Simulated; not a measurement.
Species: the rhenium ion Re+. Configuration: [Xe] 4f14 5d5 6s1 (the NIST ground configuration).

All-electron calculation, scalar-relativistic Kohn-Sham, PBE, spin-unpolarised, spherical densities, finite nucleus; Fermi nuclear charge, rms radius 5.3698 fm. Program: a radial shooting solver on a logarithmic mesh with Libxc functionals.

Energy parts (Ry):
part                       energy
total                 -33378.1861
kinetic                36870.9863
electron-nucleus      -82570.3265
Hartree                12981.4335
exchange-correlation    -660.2795

Orbitals (lengths in bohr, moments of r in powers of bohr; <r^-3> diverges for s and p1/2; r(90%) holds 90 % of the orbital's charge):
orbital  occ.  eigenvalue (Ry)  <r^-3>      <r^2>      <r>  r(90%)
1s          2        -5265.758       -  0.0004480  0.01804  0.0329
2s          2        -913.5109       -   0.006877  0.07623   0.118
2p          6        -797.4813   20800   0.005708  0.06834   0.111
3s          2        -211.9362       -    0.04457   0.1974   0.289
3p          6        -177.7054    4663    0.04539   0.1979   0.296
3d         10        -138.8444   595.3    0.03764   0.1792   0.278
4s          2        -44.67787       -     0.2191   0.4406   0.632
4p          6        -33.44615    1090     0.2497   0.4686   0.681
4d         10        -19.33779   119.7     0.2895   0.5000   0.749
4f         14         -3.68049   20.97     0.4194   0.5805   0.955
5s          2         -6.83403       -      1.206    1.036    1.49
5p          6         -4.02879   162.7      1.654    1.208    1.76
5d          5         -0.95135   8.357      4.084    1.851    2.91
6s          1         -0.93190       -      9.276    2.866    4.19
6p          0         -0.51220   12.73      16.57    3.820    5.65

The highest occupied level is 6s at -12.679 eV. The electron density at the nucleus is 1.649e+06 e/bohr^3 (large components only). The density falls to 0.001 e/bohr^3 at r = 4.24 bohr. For comparison, the ionisation energy in NIST's Atomic Spectra Database is 16.6 eV (semi-empirical). In exact Kohn-Sham theory the highest level is minus the ionisation energy, but local and semilocal functionals leave it too shallow, through self-interaction and a potential that decays too fast; potentials with the right tail come closer.

Beside tabulated values, note that spin-unpolarised runs miss the spin-polarisation part of the exchange energy of open shells.

The run behind this took 0.11 s of wall time on one thread (processor not recorded).
